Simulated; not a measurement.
Values are calculated unless marked as measured or tabulated.
Task: Species: Lv0.625+. Configuration: [Rn] 5f14 6d10 7s1.375 7p4 (fractional occupations, a model configuration). Code: a radial shooting solver on a logarithmic mesh with Libxc functionals. Model: scalar-relativistic Kohn-Sham, PBE, spin-unpolarised, spherical densities, finite nucleus; Fermi nuclear charge, rms radius 6.12 fm (estimated from 0.836 A^(1/3) + 0.57 fm). Some entries of the table are withheld. Estimate them.

orbital   occ.  eigenvalue (eV)  r(max) (bohr)  <r> (bohr)
1s           2        -212003.4       0.004747         (1)
2s           2        -43969.88        0.03187     0.03842
2p           6        -32122.01        0.03033     0.03966
3s           2        -11901.27            (2)      0.1009
3p           6        -8757.278         0.1030      0.1118
3d          10        -6992.004        0.08572      0.1037
4s           2        -3474.218         0.2066      0.2150
4p           6        -2458.823         0.2347      0.2447
4d          10        -1788.447         0.2379      0.2530
4f          14        -1185.291         0.1998      0.2392
5s           2        -945.1444         0.4100      0.4216
5p           6        -604.0789            (3)         (4)
5d          10        -356.3478         0.5212      0.5529
6s           2        -197.2932         0.7997      0.8411
5f          14        -132.1946         0.5658      0.6399
6p           6        -100.6744         0.9735       1.049
6d          10         -32.4922          1.212         (5)
7s       1.375         -27.1110          1.728       1.931
7p           4          -9.9168            (6)       2.851

Result: 
(1) 1s <r> (bohr): 0.009133
(2) 3s r(max) (bohr): 0.09304
(3) 5p r(max) (bohr): 0.4750
(4) 5p <r> (bohr): 0.4928
(5) 6d <r> (bohr): 1.397
(6) 7p r(max) (bohr): 2.427

Timing: the run behind this took 0.26 s (wall time) on one thread (processor not recorded).
